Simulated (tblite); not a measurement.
Compound: C6H3ClFO (doublet state).
Structure used (GFN2-xTB), in Å, numbered top down from 1:
```xyz
12
C6H3ClFO angstrom
O      2.1785    0.8458    0.0573
C      0.9543    0.2853    0.0332
C      0.7715   -1.1017    0.1732
F      1.8906   -1.8473    0.3345
C     -0.4834   -1.6227    0.1431
C     -1.6095   -0.8755   -0.0181
C     -1.4543    0.5019   -0.1600
C     -0.1908    1.0666   -0.1340
Cl     0.0005    2.7721   -0.3096
H      2.8520    0.1622    0.1812
H     -2.5899   -1.3209   -0.0360
H     -2.3183    1.1334   -0.2906
```

All values are computed: GFN2-xTB (tblite) harmonic vibrations without scaling, gas phase. Against measured fundamentals such values can be off by several per cent, at times by over 20. One conformer, not necessarily the lowest. Open shells enter through the occupations alone, without spin polarisation, and single modes of such species can be off by tens of per cent.

Harmonic wavenumbers (cm⁻¹): 115.0, 194.8, 216.6, 270.1, 272.6, 374.5, 433.0, 439.8, 464.6, 509.7, 526.5, 618.4, 621.3, 774.4, 797.6, 863.5, 875.0, 1076.0, 1124.1, 1157.8, 1181.9, 1257.3, 1294.4, 1409.4, 1461.3, 1491.3, 1606.3, 3099.5, 3109.9, 3474.4.

A = 2318, B = 1210, C = 795.0 MHz; mass 144.986 u (most abundant isotopes); point group Cs, symmetry number 1; spin multiplicity 2.

What is the zero-point energy?

½Σν̃ = 15556 cm⁻¹ = 44.48 kcal/mol.

What is S at 298.15 K and 1 bar for an ideal gas of classical rigid rotors and harmonic oscillators?

Translation 40.85, rotation 29.36, vibration 17.16, spin (R ln 2) 1.38: S = 88.8 cal/(mol K).

And Cp and H(298.15 K) − H(0)?

Cp = 31.12 cal/(mol K), of which vibrations give 23.17 (their classical limit is 30 R = 59.6); H(298.15 K) − H(0) = 5.51 kcal/mol without the zero-point energy, 3.14 from vibrations.

Which modes carry the vibrational entropy at 298.15 K?

115.0 cm⁻¹: 3.18; 194.8 cm⁻¹: 2.18; 216.6 cm⁻¹: 1.99; 270.1 cm⁻¹: 1.60; 272.6 cm⁻¹: 1.58; 374.5 cm⁻¹: 1.06 cal/(mol K); the other 24 give 5.58 together.

How do the functions run with temperature in this model?

| T (K) | S (cal/(mol K)) | Cp (cal/(mol K)) | H − H(0) (kcal/mol) | G − H(0) (kcal/mol) | ln q(vib) |
| --- | --- | --- | --- | --- | --- |
| 150 | 72.0 | 18.6 | 1.79 | -9.01 | 0.95 |
| 250 | 83.6 | 27.4 | 4.10 | -16.80 | 2.50 |
| 400 | 98.9 | 37.9 | 9.04 | -30.51 | 5.19 |
| 600 | 116.1 | 47.1 | 17.61 | -52.07 | 8.85 |
| 900 | 136.8 | 54.6 | 32.99 | -90.14 | 13.96 |

q(vib) and H(0) count from the zero-point level.

Blend soft modes into free rotors: weight 1/[1 + (100 cm⁻¹/ν̃)⁴] for the oscillator and the rest for a rotor with moment μB/(μ + B), μ = h/(8π²ν), B = 10⁻⁴⁴ kg m². What vibrational entropy results?

17.02 cal/(mol K) in place of 17.16, which changes −T·S at 298.15 K by +0.04 kcal/mol.

Hindered rotation and anharmonicity are outside this model. Other conformers, if any are populated, would add a mixing term that is left out.

Time and hardware: the GFN2-xTB harmonic vibrations run behind this (12 atoms in its input) needed 0.39 s on one thread of Arm Neoverse V1, with a peak memory of 0.18 GiB. The host was shared with other jobs.
